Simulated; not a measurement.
Question: Species: Ds. Configuration: [Rn] 5f14 6d9 7s1 (a chosen configuration; the ground configuration is not known). Method: Dirac Kohn-Sham, relativistic LDA (MacDonald-Vosko exchange, VWN5 correlation), spin-unpolarised, spherical densities, finite nucleus; open shells fill j = l - 1/2 first; Fermi nuclear charge, rms radius 6.05 fm (estimated from 0.836 A^(1/3) + 0.57 fm); computed with a radial shooting solver on a logarithmic mesh with Libxc functionals. Some entries of the table are withheld. Estimate them.

orbital,occ.,eigenvalue (hartree),<1/r> (bohr^-1)
1s1/2,2,(1),176.2
2s1/2,2,-1336.337,46.86
2p1/2,2,-1300.856,47.30
2p3/2,4,-948.3454,28.03
3s1/2,2,-356.2425,16.53
3p1/2,2,-339.0586,16.55
3p3/2,4,-254.0556,11.40
3d3/2,4,-227.2434,11.31
3d5/2,6,-212.2474,10.51
4s1/2,2,-100.4110,7.053
4p1/2,2,-92.05495,(2)
4p3/2,4,-67.99279,(3)
4d3/2,4,(4),5.051
4d5/2,6,(5),4.765
4f5/2,6,-33.78008,4.553
4f7/2,8,-32.60845,4.446
5s1/2,2,-25.33871,3.258
5p1/2,2,(6),3.155
5p3/2,4,(7),2.468
5d3/2,4,-9.43457,2.265
5d5/2,6,-8.45232,2.145
6s1/2,2,-4.27612,1.423
6p1/2,2,-2.99077,1.308
5f5/2,6,-2.14084,1.752
5f7/2,8,-1.94371,1.705
6p3/2,4,-1.66387,1.008
7s1/2,1,-0.29964,0.4793
6d3/2,4,-0.27493,0.7116
6d5/2,5,-0.18644,0.6450

Answer: 
(1) 1s1/2 eigenvalue (hartree): -6635.272
(2) 4p1/2 <1/r> (bohr^-1): 6.973
(3) 4p3/2 <1/r> (bohr^-1): 5.213
(4) 4d3/2 eigenvalue (hartree): -54.97754
(5) 4d5/2 eigenvalue (hartree): -50.98301
(6) 5p1/2 eigenvalue (hartree): -21.63993
(7) 5p3/2 eigenvalue (hartree): -14.82372

The run behind this took 0.23 s of wall time on one thread (processor not recorded).
